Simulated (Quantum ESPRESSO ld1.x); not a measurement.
Problem. These are the eigenvalues of the occupied orbitals of an atom or ion with whole-number occupations (eV). All-electron calculation, Dirac Kohn-Sham, BLYP, spin-unpolarised, spherical densities, point nucleus. Program: ld1.x of Quantum ESPRESSO 7.5.

orbital  eigenvalue
1s1/2      -93262.7
2s1/2      -16930.5
2p1/2      -16277.4
2p3/2      -13819.6
3s1/2      -4212.43
3p1/2      -3917.58
3p3/2      -3365.27
3d3/2      -2884.82
3d5/2      -2768.21
4s1/2      -1084.18
4p1/2      -955.457
4p3/2      -818.237
4d3/2      -609.536
4d5/2      -583.913
4f5/2      -312.322
4f7/2      -306.302
5s1/2      -303.990
5p1/2      -257.813
5p3/2      -228.981
5d3/2      -161.327
5d5/2      -157.096

Which element is it, and in what charge state? The configuration may be excited. Open shells, if any, are shared by 2j + 1.

Solution. Z = 84, polonium, charge +9: Po9+ in [Xe] 4f14 5d7. The list shows which subshells hold electrons but not how many an open one holds; the 1s level, -3427.3 hartree, gives Z - s = 82.8 by -(Z - s)^2/2, which with screening and relativity narrows Z to a few neighbours, and the depths of the outer levels then fix element, charge and occupations together.

Run time: the calculation behind this took 1.6 s (wall time) on one thread (processor not recorded).
